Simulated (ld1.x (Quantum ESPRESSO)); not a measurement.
## Which change was made? (Pu, TM semilocal)

* Element: plutonium (Pu)
* Generator: ld1.x (Quantum ESPRESSO) 7.5
* Type: norm-conserving Troullier–Martins (semilocal form)
* Functional: PBE
* Relativity: scalar-relativistic
* Frozen core: [Xe] 4f14 5d10
* Valence charge: 16
* Reference configuration: 5f6 6s2 6p6 6d0 7s0 7p0 (charge +2)
* Partial waves: 6s (bound): rc 2.15 bohr; 6d (bound, empty): rc 2.70 bohr; 5f (bound): rc 1.40 bohr; 6p (bound): rc 1.95 bohr
* Local potential: the p channel
* Core correction: none

Cutoffs, loose and tight: the cutoffs (Ry, on a coarse ladder) from which the occupation-weighted sum of valence levels, in a spherical-Bessel basis at the reference potential, stays within 10 and 1 mRy of its value at 400 Ry. They do not see the model core or the augmentation charge, which bear on the density cutoff. Test errors are all-electron minus pseudo excitation energies from the reference, over the configurations 5f6 6s2 6p6 6d0 7s2 7p0; 5f6 6s2 6p6 6d0 7s1 7p0; 5f5 6s2 6p6 6d0 7s0 7p0; 5f5 6s2 6p6 6d1 7s1 7p0; 5f5 6s2 6p6 6d0 7s2 7p0; 5f6 6s2 6p5 6d0 7s2 7p0; 5f6 6s2 6p6 6d1 7s0 7p0; variants that change the core or the reference have their own tests. The largest error is taken over the tests solved by every variant that gives reliable tests at all, those not shown here included: 5f5 6s2 6p6 6d0 7s0 7p0; 5f5 6s2 6p6 6d0 7s2 7p0; 5f5 6s2 6p6 6d1 7s1 7p0; 5f6 6s2 6p5 6d0 7s2 7p0; 5f6 6s2 6p6 6d0 7s1 7p0; 5f6 6s2 6p6 6d1 7s0 7p0.

The base gives: outcome: generated; cutoff, loose: 120 Ry; cutoff, tight: 140 Ry; bound ghosts: none; largest test error (meV): +3104.

(1) After one change the result is: outcome: generated; cutoff, loose: 120 Ry; cutoff, tight: 140 Ry; bound ghosts: none; largest test error (meV): +4287. Which change was it?
A. all radii scaled by about 1.27 (s 2.72, p 2.46, d 3.42, f 1.78 bohr)
B. wave 6s (bound): rc 2.15 bohr becomes 6s (bound): rc 2.64 bohr
C. all radii scaled by about 1.03 (s 2.22, p 2.02, d 2.80, f 1.44 bohr)
D. wave 5f (bound): rc 1.40 bohr becomes 5f (bound): rc 1.16 bohr

## Answers

(1) C. The others give: wave 5f (bound): rc 1.40 bohr becomes 5f (bound): rc 1.16 bohr → outcome: generated; cutoff, loose: 140 Ry; cutoff, tight: 160 Ry; bound ghosts: none; largest test error (meV): +3099 | wave 6s (bound): rc 2.15 bohr becomes 6s (bound): rc 2.64 bohr → outcome: generated; cutoff, loose: 120 Ry; cutoff, tight: 140 Ry; bound ghosts: s; largest test error (meV): +9442 | all radii scaled by about 1.27 (s 2.72, p 2.46, d 3.42, f 1.78 bohr) → outcome: generated; cutoff, loose: 100 Ry; cutoff, tight: 110 Ry; bound ghosts: s; largest test error (meV): -11995.

Run times: 5 timed runs behind this took 2.6 to 3.9 s of wall time each (median 2.8 s), on one thread (processor not recorded).
